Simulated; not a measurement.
Results of a calculation; reference values are marked as such.
Species: Ne3+. Configuration: [He] 2s2 2p3 (the NIST ground configuration). Level of theory: scalar-relativistic Kohn-Sham, LDA (Slater exchange, Perdew-Wang correlation), spin-unpolarised, spherical densities, finite nucleus; Fermi nuclear charge, rms radius 3.0055 fm (a radial shooting solver on a logarithmic mesh with Libxc functionals).

Local quantities along the radius. ELF = 1/(1 + alpha^2) is the electron localisation function; alpha = (tau - tau_W)/tau_unif compares the Pauli kinetic energy density with that of the uniform gas. tau is taken from the large components.

```
   r/bohr * ELF (the largest magnitude, 1, reaches the edge; | marks zero)
 0.006326 |                                                      *
 0.008042 |                                                      *
  0.01014 |                                                      *
  0.01289 |                                                      *
  0.01626 |                                                      *
  0.02067 |                                                      *
  0.02607 |                                                      *
  0.03287 |                                                      *
  0.04179 |                                                      *
   0.0527 |                                                      *
    0.067 |                                                      *
  0.08449 |                                                      *
   0.1074 |                                                      *
   0.1355 |                                                     *
   0.1708 |                                              *
   0.2172 |                       *
   0.2739 |       *
   0.3482 |        *
   0.4391 |                       *
   0.5582 |                                         *
   0.7039 |                                              *
   0.8877 |                                              *
    1.128 |                                          *
    1.423 |                             *
    1.809 |         *
    2.282 |*
      2.9 *
    3.658 *
```

On this mesh the ELF has minima near r = 0.31 bohr, which separate the shells, and maxima near 0.79 (0.86).

Self-consistent cycle (total energy in hartree, residual of the potential): 1: -122.940330, 3e+00; 2: -123.256325, 2e+00; 3: -123.464180, 7e-02; 4: -123.464959, 6e-02; 5: -123.465163, 4e-03; 6: -123.465165, 2e-04; 7: -123.465165, 2e-05; 8: -123.465165, 2e-07; 9: -123.465165, 1e-07; 10: -123.465165, 5e-08; 11: -123.465165, 3e-08; 12: -123.465165, 2e-09.

Timing: the run behind this took 0.04 s (wall time) on one thread of Arm Neoverse V2. The host was shared with other jobs, which can slow a run.
